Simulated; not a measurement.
All-electron atom: the radium ion Ra10+ in [Xe] 4f14 5d10. Calculated with a radial shooting solver on a logarithmic mesh with Libxc functionals: scalar-relativistic Kohn-Sham, r2SCAN, spin-polarised, spherical densities, finite nucleus; meta-GGA in the generalised Kohn-Sham scheme; Fermi nuclear charge, rms radius 5.7211 fm.

Normalised radial functions P(r) = r R(r), r in bohr:

r	4f	5d
0.0006575	0.0000	0.0000
0.0008699	0.0000	0.0000
0.00116	0.0000	0.0000
0.001547	0.0000	0.0001
0.002048	0.0000	0.0001
0.002731	0.0000	0.0003
0.003642	0.0000	0.0006
0.004819	0.0000	0.0013
0.006428	0.0001	0.0027
0.008573	0.0002	0.0058
0.01134	0.0004	0.0118
0.01513	0.0012	0.0239
0.02018	0.0034	0.0472
0.0267	0.0090	0.0877
0.03561	0.0233	0.1559
0.0475	0.0573	0.2546
0.06284	0.1292	0.3661
0.08382	0.2755	0.4465
0.1118	0.5310	0.4016
0.1479	0.8916	0.1567
0.1973	1.3117	-0.2662
0.261	1.6177	-0.6091
0.3482	1.6444	-0.5510
0.4643	1.3257	0.0262
0.6144	0.8358	0.7633
0.8195	0.3861	1.1808
1.093	0.1229	1.0313
1.446	0.0256	0.5824
1.929	0.0027	0.1964
2.572	0.0001	0.0351
3.404	0.0000	0.0030
4.54	0.0000	0.0001

4f: eigenvalue -408.31 eV, 0 radial nodes, <r> = 0.387 bohr, 90 % of the charge inside 0.604 bohr. 5d: eigenvalue -198.49 eV, 2 radial nodes at r = 0.166, 0.460 bohr, <r> = 0.958 bohr, 90 % of the charge inside 1.39 bohr.

Timing: the run behind this took 0.26 s (wall time) on one thread (processor not recorded).
